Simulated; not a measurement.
Bh IV, 104 electrons, occupied as [Rn] 5f14 6d4.

Calculated with a radial shooting solver on a logarithmic mesh with Libxc functionals: Dirac Kohn-Sham, BLYP, spin-unpolarised, spherical densities, finite nucleus; open shells fill j = l - 1/2 first; Fermi nuclear charge, rms radius 5.97 fm (estimated from 0.836 A^(1/3) + 0.57 fm).

Energy parts (eV):
part                       energy
total                 -1137231.46
kinetic                1547366.08
electron-nucleus      -3076298.07
Hartree                 409157.66
exchange-correlation    -17457.13

Orbitals (lengths in bohr, moments of r in powers of bohr):
[
 {"orbital": "1s1/2", "occ.": "2", "eigenvalue (eV)": "-169286.7", "<r^2>": "0.0001652", "small-component weight": "1.83e-01"},
 {"orbital": "2s1/2", "occ.": "2", "eigenvalue (eV)": "-33663.49", "<r^2>": "0.002366", "small-component weight": "4.47e-02"},
 {"orbital": "2p1/2", "occ.": "2", "eigenvalue (eV)": "-32724.69", "<r^2>": "0.001554", "small-component weight": "4.52e-02"},
 {"orbital": "2p3/2", "occ.": "4", "eigenvalue (eV)": "-24332.46", "<r^2>": "0.002704", "small-component weight": "3.52e-02"},
 {"orbital": "3s1/2", "occ.": "2", "eigenvalue (eV)": "-8914.711", "<r^2>": "0.01551", "small-component weight": "1.56e-02"},
 {"orbital": "3p1/2", "occ.": "2", "eigenvalue (eV)": "-8462.977", "<r^2>": "0.01364", "small-component weight": "1.57e-02"},
 {"orbital": "3p3/2", "occ.": "4", "eigenvalue (eV)": "-6455.439", "<r^2>": "0.01961", "small-component weight": "1.27e-02"},
 {"orbital": "3d3/2", "occ.": "4", "eigenvalue (eV)": "-5746.443", "<r^2>": "0.01443", "small-component weight": "1.26e-02"},
 {"orbital": "3d5/2", "occ.": "6", "eigenvalue (eV)": "-5384.057", "<r^2>": "0.01597", "small-component weight": "1.20e-02"},
 {"orbital": "4s1/2", "occ.": "2", "eigenvalue (eV)": "-2492.077", "<r^2>": "0.07006", "small-component weight": "6.01e-03"},
 {"orbital": "4p1/2", "occ.": "2", "eigenvalue (eV)": "-2274.947", "<r^2>": "0.06835", "small-component weight": "5.92e-03"},
 {"orbital": "4p3/2", "occ.": "4", "eigenvalue (eV)": "-1713.796", "<r^2>": "0.09295", "small-component weight": "4.79e-03"},
 {"orbital": "4d3/2", "occ.": "4", "eigenvalue (eV)": "-1373.972", "<r^2>": "0.08906", "small-component weight": "4.56e-03"},
 {"orbital": "4d5/2", "occ.": "6", "eigenvalue (eV)": "-1279.095", "<r^2>": "0.09624", "small-component weight": "4.32e-03"},
 {"orbital": "4f5/2", "occ.": "6", "eigenvalue (eV)": "-831.8292", "<r^2>": "0.08407", "small-component weight": "3.97e-03"},
 {"orbital": "4f7/2", "occ.": "8", "eigenvalue (eV)": "-804.4799", "<r^2>": "0.08728", "small-component weight": "3.86e-03"},
 {"orbital": "5s1/2", "occ.": "2", "eigenvalue (eV)": "-631.1465", "<r^2>": "0.2768", "small-component weight": "2.20e-03"},
 {"orbital": "5p1/2", "occ.": "2", "eigenvalue (eV)": "-536.9693", "<r^2>": "0.2900", "small-component weight": "2.09e-03"},
 {"orbital": "5p3/2", "occ.": "4", "eigenvalue (eV)": "-382.5601", "<r^2>": "0.3934", "small-component weight": "1.64e-03"},
 {"orbital": "5d3/2", "occ.": "4", "eigenvalue (eV)": "-245.1068", "<r^2>": "0.4567", "small-component weight": "1.40e-03"},
 {"orbital": "5d5/2", "occ.": "6", "eigenvalue (eV)": "-222.7429", "<r^2>": "0.4961", "small-component weight": "1.31e-03"},
 {"orbital": "6s1/2", "occ.": "2", "eigenvalue (eV)": "-124.1861", "<r^2>": "1.243", "small-component weight": "5.88e-04"},
 {"orbital": "6p1/2", "occ.": "2", "eigenvalue (eV)": "-93.0750", "<r^2>": "1.470", "small-component weight": "4.97e-04"},
 {"orbital": "5f5/2", "occ.": "6", "eigenvalue (eV)": "-65.3430", "<r^2>": "0.7950", "small-component weight": "8.57e-04"},
 {"orbital": "6p3/2", "occ.": "4", "eigenvalue (eV)": "-65.2393", "<r^2>": "2.170", "small-component weight": "3.36e-04"},
 {"orbital": "5f7/2", "occ.": "8", "eigenvalue (eV)": "-61.2523", "<r^2>": "0.8395", "small-component weight": "8.18e-04"},
 {"orbital": "6d3/2", "occ.": "4", "eigenvalue (eV)": "-31.4399", "<r^2>": "3.985", "small-component weight": "1.78e-04"},
 {"orbital": "6d5/2", "occ.": "0", "eigenvalue (eV)": "-29.3627", "<r^2>": "4.449", "small-component weight": "1.58e-04"}
]

The highest occupied level is 6d3/2 at -31.440 eV. The electron density at the nucleus is 2.245e+07 e/bohr^3.

Timing: the calculation behind this took 0.27 s on one thread (processor not recorded).
